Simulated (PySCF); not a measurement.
Isomers of C3H2O. Gas-phase values, no solvent. Strings in code marks are SMILES.

Method: PBE-D3(BJ)/def2-TZVP // B3LYP-D3(BJ)/def2-TZVP run with PySCF. All candidates: neutral, multiplicity 1. 

```yaml
HOMO–LUMO gap: 3.26 eV
LUMO: -2.28 eV
HOMO: -5.55 eV
```

Task: Name which member has these values.
A. `O=c1cc1`
B. `C=C=C=O`
C. `C#CC=O`

Result: A, `O=c1cc1`. The others give `C=C=C=O`: 1.93 eV, -3.69 eV, -5.62 eV; `C#CC=O`: 3.24 eV, -3.22 eV, -6.47 eV
